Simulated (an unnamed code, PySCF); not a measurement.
Stretching the Ge1–H2 bond in GeHI (SMILES [GeH][I]) (multiplicity 1 held, fragments rigid). Energies count from the point at 1.601 Å.
Geometry at that point (charge 0, multiplicity 1):
| atom | x (Å) | y (Å) | z (Å) |
|---|---|---|---|
| Ge | -0.9106 | -0.7551 | 1.0568 |
| H | -1.9308 | -1.2404 | -0.0782 |
| I | 0.5862 | 0.4793 | -0.6366 |

R- and RO- levels are restricted; in cc, def2 and unpolarised 6-31G sets they are followed outwards from rest. Unrestricted levels (U-) break spin symmetry where that is lower. Levels need not reach the same state.

Correlated levels freeze the cores. Filled d and f shells under p-block atoms count as core. Rows in 3-21G carry no dispersion term and start afresh at each structure; the Pople sets are all-electron and without relativity.

Programs: unnamed code (Gaussian basis) for Hartree–Fock, density functionals and correlated methods; PySCF for 3-21G rows.  In def2 rows elements past Kr take small-core potentials, without spin–orbit coupling.

Problem. One of these levels gives 69.29 kcal/mol for the energy at R = 5.125 Å. Which one is it?
A) R-CCSD/def2-TZVPP
B) R-HF/3-21G
C) R-MP2/def2-TZVPP
D) U-B3LYP/def2-TZVPP

Solution. D, U-B3LYP/def2-TZVPP. The others give 150.14 (R-HF/3-21G), 96.87 (R-MP2/def2-TZVPP), 79.72 (R-CCSD/def2-TZVPP). This far out, coupled cluster on a closed-shell reference ends too high or turns over, so the R-CCSD value, like the R-HF and R-MP2 ones, shows a failure of the restricted method and is not the bond's true energy.

Doubts at one or more of the structures used: a restricted determinant that unrestricted orbitals would lower (R-HF/3-21G, R-MP2/def2-TZVPP, R-CCSD/def2-TZVPP); a spin-contaminated determinant (U-B3LYP/def2-TZVPP); other coupled-cluster roots lie near (R-CCSD/def2-TZVPP); T1 above 0.05 (R-CCSD/def2-TZVPP).

The unnamed code is a quantum-chemistry and plane-wave program.
